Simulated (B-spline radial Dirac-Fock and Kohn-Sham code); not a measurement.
Electron momentum distribution of Db⁶¹⁺: Compton profiles

System: dubnium as Db⁶¹⁺, [Kr] 4d8 (predicted ground configuration).

Calculated with an atomic code on a B-spline grid, using the impulse approximation on configuration-average Dirac-Fock orbitals. pz is in atomic units of momentum; subshell profiles are per electron, for a selection of subshells; open shells are spread over both j values by their weights.

```
  pz   J total   J 2s1/2   J 2p3/2   J 4s1/2   J 4d5/2
   0     1.446    0.0216    0.0130    0.0825    0.0428
0.66     1.442    0.0216    0.0130    0.0811    0.0428
0.97     1.438    0.0216    0.0130    0.0795    0.0428
 1.4     1.431    0.0215    0.0130    0.0764    0.0428
 2.1     1.411    0.0214    0.0130    0.0694    0.0428
   3     1.374    0.0212    0.0130    0.0580    0.0427
 4.4     1.288    0.0208    0.0130    0.0393    0.0420
 6.4     1.114    0.0199    0.0130    0.0196    0.0383
 9.3    0.8291    0.0182    0.0129    0.0108    0.0259
  14    0.5093    0.0147    0.0125   0.00907   0.00708
  20    0.3157    0.0101    0.0112   0.00260   0.00267
  29    0.1625   0.00471   0.00840   0.00114   0.00202
  42   0.06901   0.00128   0.00445  0.000538  0.000530
  62   0.02451  0.000497   0.00136  5.69e-05  5.40e-05
  90  0.009050  0.000450  0.000268  3.37e-05  3.60e-06
 130  0.003375  0.000252  3.80e-05  2.13e-05    < 1e-6
```

J(0) = 1.446. The 4p3/2 subshell gives the largest part, 16 %.

Mean momentum ⟨p⟩ by subshell (a.u.): 1s1/2 148, 2s1/2 52.4, 2p1/2 67.0, 2p3/2 48.4, 3s1/2 25.4, 3p1/2 30.1, 3p3/2 24.7, 3d3/2 29.4, 3d5/2 28.0, 4s1/2 15.0, 4p1/2 16.8, 4p3/2 14.8, 4d3/2 16.8, 4d5/2 16.2.
